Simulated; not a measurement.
Species: Fr2+. Configuration: [Hg] 6p(up 3, down 2) (the NIST ground configuration). Calculated with a radial shooting solver on a logarithmic mesh with Libxc functionals: scalar-relativistic Kohn-Sham, PBE, spin-polarised, spherical densities, finite nucleus; Fermi nuclear charge, rms radius 5.6951 fm.

Normalised radial functions P(r) = r R(r), r in bohr:

| r | 6s up | 6s down |
|---|---|---|
| 0.001214 | 0.0569 | 0.0572 |
| 0.001632 | 0.0683 | 0.0687 |
| 0.002211 | 0.0810 | 0.0815 |
| 0.002973 | 0.0934 | 0.0939 |
| 0.003998 | 0.1038 | 0.1044 |
| 0.005375 | 0.1095 | 0.1102 |
| 0.007284 | 0.1060 | 0.1066 |
| 0.009793 | 0.0878 | 0.0883 |
| 0.01317 | 0.0498 | 0.0501 |
| 0.0177 | -0.0097 | -0.0098 |
| 0.0238 | -0.0834 | -0.0839 |
| 0.03225 | -0.1493 | -0.1502 |
| 0.04337 | -0.1625 | -0.1635 |
| 0.0583 | -0.0853 | -0.0858 |
| 0.07839 | 0.0757 | 0.0761 |
| 0.1062 | 0.2221 | 0.2234 |
| 0.1428 | 0.1808 | 0.1818 |
| 0.192 | -0.0841 | -0.0846 |
| 0.2582 | -0.3216 | -0.3235 |
| 0.3499 | -0.1731 | -0.1740 |
| 0.4704 | 0.2824 | 0.2843 |
| 0.6325 | 0.4852 | 0.4878 |
| 0.8504 | 0.0774 | 0.0768 |
| 1.152 | -0.6058 | -0.6100 |
| 1.549 | -0.9104 | -0.9118 |
| 2.083 | -0.7165 | -0.7132 |
| 2.801 | -0.3395 | -0.3378 |
| 3.796 | -0.0900 | -0.0904 |
| 5.103 | -0.0128 | -0.0131 |
| 6.861 | -0.0008 | -0.0008 |

6s up: eigenvalue -44.126 eV, 5 radial nodes at r = 0.0170, 0.0690, 0.177, 0.394, 0.880 bohr, <r> = 1.74 bohr, 90 % of the charge inside 2.48 bohr. 6s down: eigenvalue -43.480 eV, 5 radial nodes at r = 0.0170, 0.0690, 0.177, 0.394, 0.880 bohr, <r> = 1.73 bohr, 90 % of the charge inside 2.47 bohr.

The calculation behind this needed 0.27 s of wall time on one thread (processor not recorded).
